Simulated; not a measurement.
Reactions of `[OH][AlH][BH][SeH]`.

Gas-phase electronic energies from the program, PBE0-D4/def2-TZVP geometries. CCSD(T)/CBS adds triple-zeta CCSD(T) − MP2 to the extrapolated MP2 energy (def2 sets, frozen cores). This one scheme is used for every species. DFT in def2-TZVPP. For Br, Ge, Se outer-core shells are correlated without core-valence functions, which leaves a few kJ/mol of doubt a bond. Scalar relativity is left out up to krypton. One conformer a species, not always the lowest. Close contacts that the SMILES don't draw, and that count in the energies: Br···Al 2.72 Å in `[OH][AlH][CH2]Br`.

```csv
reaction,CCSD(T)/CBS(def2) (kJ/mol)
`[OH][AlH][BH][SeH]` + `C=N` → `C=NB[SeH]` + `[OH][AlH2]`,-90
`[OH][AlH][BH][SeH]` + `C[O][GeH2][CH3]` → `C[O][GeH]([CH3])[SeH]` + `[BH2][AlH][OH]`,44
`[OH][AlH][BH][SeH]` + H₂ → `B[SeH]` + `[OH][AlH2]`,-29
`[OH][AlH][BH][SeH]` + H₂ → `[BH2][AlH][OH]` + H₂Se,97
`[OH][AlH][BH][SeH]` + `C[SeH]` → `C[Se][AlH][OH]` + `B[SeH]`,-132
`[OH][AlH][BH][SeH]` + H–F → `FB[SeH]` + `[OH][AlH2]`,-129
`[OH][AlH][BH][SeH]` + `CBr` → `[OH][AlH][CH2]Br` + `B[SeH]`,?
`[OH][AlH][BH][SeH]` + CH₃SH → `C[S][AlH][OH]` + `B[SeH]`,-123
`[OH][AlH][BH][SeH]` + `N[SiH3]` → `[SiH3]NB[SeH]` + `[OH][AlH2]`,?
`[OH][AlH][BH][SeH]` + HCl → `[OH][AlH][Cl]` + `B[SeH]`,?
```

**Question.** Fill in the missing values. (An estimate is asked.)

**Answer.** Computed: `[OH][AlH][BH][SeH]` + `CBr` → `[OH][AlH][CH2]Br` + `B[SeH]`: -20.2 kJ/mol; `[OH][AlH][BH][SeH]` + `N[SiH3]` → `[SiH3]NB[SeH]` + `[OH][AlH2]`: -123.2 kJ/mol; `[OH][AlH][BH][SeH]` + HCl → `[OH][AlH][Cl]` + `B[SeH]`: -182.3 kJ/mol.

Largest T1 diagnostic: 0.014, for `[OH][AlH][BH][SeH]`.

Wall times of runs on species here (2 to 13 atoms): PBE0-D4/def2-TZVPP single point (22 runs), 0.05 to 15 s each on 2 to 4 threads, plus one NVIDIA H100 GPU for one of the runs; PBE0-D4/def2-TZVP vibrational analysis (18 runs), 0.15 s to 2.5 min each on 2 to 4 threads. They ran on various AMD EPYC, Arm Neoverse and Intel Xeon processors (where recorded). Some hosts and some GPUs were shared with other jobs. The program was a development build.
